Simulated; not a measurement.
Problem. Spin polarisation of the 5p5 shell in Ba3+. Start: [Kr] 4d10 5s2 5p(up 2.5, down 2.5); electrons of 5p are moved from spin down to spin up, other shells keep equal spins. All-electron calculation, scalar-relativistic Kohn-Sham, PBE, spin-polarised, spherical densities, point nucleus. Program: a radial shooting solver on a logarithmic mesh with Libxc functionals. Estimate the energy gained and the exchange splitting at a moment of 1 Bohr magnetons.

Solution. At moment 1 the spin-polarisation energy is -0.216 eV and the 5p exchange splitting 0.866 eV, that is 0.866 eV per Bohr magneton; E = -I m^2/4 would give I = 0.865 eV.

Cost: of two timed runs behind this, the shorter took 0.23 s of wall time and the longer 0.25 s, on one thread (processor not recorded).
